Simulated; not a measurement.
Reactions of `N=[C]1[CH2][GeH]1[F]`.

Computed with an electronic-structure code on PBE0-D4/def2-TZVP structures; ΔE is electronic, products minus reactants. CCSD(T)/CBS adds triple-zeta CCSD(T) − MP2 to the extrapolated MP2 energy (def2 sets, frozen cores). This one scheme is used for every species, atoms too. DFT in def2-TZVPP. No spin–orbit coupling; open shells (•) take unrestricted orbitals. Spin–orbit coupling would lower the free atoms: a little for C, F; clearly for Ge. Bonds to Ga, Ge are less sure, by a few kJ/mol each and by 10 to 20 or more in all where they break to atoms, as the def2 sets lack core-valence functions. Scalar relativity is left out up to krypton. Each species was taken in one conformer, which may not be the lowest.

```
                                                                                       reaction  MP2/CBS(def2) (kcal/mol)  HF/CBS(def2) (kcal/mol)  PBE0-D4 (kcal/mol)  PBE-D4 (kcal/mol)  CCSD(T)/CBS(def2) (kcal/mol)
                                           `N=[C]1[CH2][GeH]1[F]` → 2 C• + F• + Ge• + 4 H• + N•                     809.1                    525.3               793.2              820.1                         789.1
                                       `N=[C]1[CH2][GeH]1[F]` + H₂ → `N=[C]1[CH2][GeH2]1` + H–F                       5.3                      6.4                 5.3                7.5                           4.9
                                   `N=[C]1[CH2][GeH]1[F]` + H₂O → `N=[C]1[CH2][GeH]1[OH]` + H–F                       4.9                      8.0                 6.4                7.0                           5.6
`N=[C]1[CH2][GeH]1[F]` + `C[CH2][Ga]([OH])[F]` → `N=[C]1[CH2][GeH]1[OH]` + `C[CH2][Ga]([F])[F]`                      -1.6                     -2.7                -1.7               -1.2                          -1.4
```

Largest T1 diagnostic: 0.014, for `N=[C]1[CH2][GeH]1[F]`.

Wall-clock times of runs on species here (2 to 11 atoms): PBE-D4/def2-TZVPP single point (8 runs), 0.1 to 2.9 s each; PBE0-D4/def2-TZVPP single point (8 runs), 0.05 to 3.9 s each; PBE0-D4/def2-TZVP relaxation (8 runs), 0.15 s to 3 min each; PBE0-D4/def2-TZVP vibrational analysis (6 runs), 0.15 s to 2.9 min each; CCSD(T)/def2-TZVPP single point (8 runs), 0.1 s to 5.4 min each. They ran on 2 to 4 threads of various AMD EPYC and Arm Neoverse processors (where recorded). Some hosts were shared with other jobs. The program was a development build.
